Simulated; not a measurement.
A set of 12 reactions (group exchange), with CCSD(T)/CBS values in kJ/mol:

```
                                                                            reaction     ΔE
                                         `OB(O)OB(O)O` + `CI` → `OB(O)CI` + `OB(O)O`  114.2
                                   `C[SiH2]C` + `ClC[TeH]` → `C[SiH2][TeH]` + `CCCl`  -77.3
            `C[Si]1([SiH3])BO1` + `CC(C)CC(C)C` → `CCC(C)CC(C)C` + `[SiH3][SiH]1BO1`   48.2
                    `[O]=[Al][Cl]` + `C/C(O)=C/Cl` → `[O]=[Al][OH]` + `C/C(Cl)=C\Cl`   39.0
   `[F][Ge]([F])([F])[SeH]` + `O[SiH](O)F` → `O[Si](O)(F)[SeH]` + `[F][GeH]([F])[F]`   -4.0
                                   `C[NH][InH][F]` + CH₃OH → `C[NH][InH][OH]` + `CF`   36.7
           `C#[C][AlH][OH]` + `[SiH3][SiH2]Cl` → `C#C[SiH]([SiH3])Cl` + `[OH][AlH2]`   29.5
                               `BC(B)[SiH3]` + `FC1C=N1` → `BC1C=N1` + `BC(F)[SiH3]`   74.0
                                         `S[PH][GaH2]` + `BO` → `O[BH][GaH2]` + `PS`   89.9
`OC(O)=[CH][SnH3]` + `[CH3][Al]([CH3])[Cl]` → `[CH3][Al]([CH3])[SnH3]` + `OC(O)=CCl`  190.7
                    `BC/C(C)=C\F` + `[SiH3][SbH2]` → `[BH2][SbH][SiH3]` + `CC(C)=CF`  -17.4
                               `B[SiH2]CS` + `N#C[SiH3]` → `B[SiH2]C#N` + `[SiH3]CS`   -7.0
```

Computed with an electronic-structure code on PBE0-D4/def2-TZVP structures; ΔE is electronic, products minus reactants. CBS: MP2 limit from def2 TZ/QZ plus the TZ coupled-cluster correction, frozen cores. This one scheme is used for every species. Double bonds are as drawn, so ΔE can hold a change between cis and trans. Functionals use def2-TZVPP. B3LYP here is the variant with VWN-RPA as its local correlation; programs differ in this. Elements past krypton have def2 core potentials. For Ga, Ge, I, In, Sb, Se, Sn, Te outer-core shells are correlated without core-valence functions, which leaves a few kJ/mol of doubt a bond. Scalar relativity is left out up to krypton. One conformer a species, not always the lowest. Close contacts that the SMILES don't draw, and that count in the energies: Ga···S 2.53 Å in `S[PH][GaH2]`.

(1) Give the mean, mean absolute and largest difference (level minus CCSD(T)/CBS, kJ/mol) for: PBE-D4, B3LYP-D4, ωB97X-V, B2PLYP, r2SCAN, B3LYP, HF/def2-TZVPP, MP2/def2-TZVPP, CCSD(T)/def2-TZVPP, MP2/def2-QZVPP, SCS-MP2/def2-QZVPP, HF/CBS(def2), MP2/CBS(def2), CCSD/CBS(def2). (Estimate.)

The largest T1 diagnostic in the set is 0.024, for `[O]=[Al][Cl]` (customary mark 0.02).

CCSD(T)/CBS is a level of theory with its own doubt, and the functionals carry their triple-zeta basis error, so these figures describe this set and don't rank the functionals.

Answers

(1) The program gave:
```
             level  mean  mean absolute  largest
            PBE-D4  -1.4            5.8    -23.7
          B3LYP-D4  -1.1            4.3    -12.3
           ωB97X-V   0.2            3.3    -11.4
            B2PLYP  -0.1            3.0     -9.1
            r2SCAN   2.1            4.1     11.0
             B3LYP  -1.3            6.0    -15.9
     HF/def2-TZVPP  -0.2            9.7    -25.8
    MP2/def2-TZVPP   1.5            3.6      9.5
CCSD(T)/def2-TZVPP   0.5            1.5      3.0
    MP2/def2-QZVPP   1.2            3.4      8.8
SCS-MP2/def2-QZVPP  -0.1            1.8      6.5
      HF/CBS(def2)  -0.1            9.8    -27.3
     MP2/CBS(def2)   0.9            3.7      8.6
    CCSD/CBS(def2)  -0.5            1.5     -6.4
```

Wall-clock times of runs on species here (3 to 26 atoms): PBE-D4/def2-TZVPP single point (48 runs), 0.35 to 8 s each on 2 to 6 threads, plus one NVIDIA H100 GPU for 2 of the runs; B3LYP-D4/def2-TZVPP single point (48 runs), 0.45 to 12 s each on 2 to 6 threads, plus one NVIDIA H100 GPU for 2 of the runs; wB97X-V/def2-TZVPP single point (48 runs), 0.85 to 20 s each on 2 to 6 threads, plus one NVIDIA H100 GPU for 2 of the runs; PBE0-D4/def2-TZVP relaxation (48 runs), 2.4 s to 3 min each on 2 to 6 threads, plus one NVIDIA H100 GPU for 2 of the runs; CCSD(T)/def2-QZVPP single point (12 runs), 4.1 to 87 s each on 2 to 4 threads, plus one NVIDIA H100 GPU for 3 of the runs; PBE0-D4/def2-TZVP vibrational analysis (37 runs), 4 s to 3.9 min each on 2 to 4 threads. They ran on various AMD EPYC, Arm Neoverse and Intel Xeon processors (where recorded). Some hosts and some GPUs were shared, so the times are rough. The program was a development build.
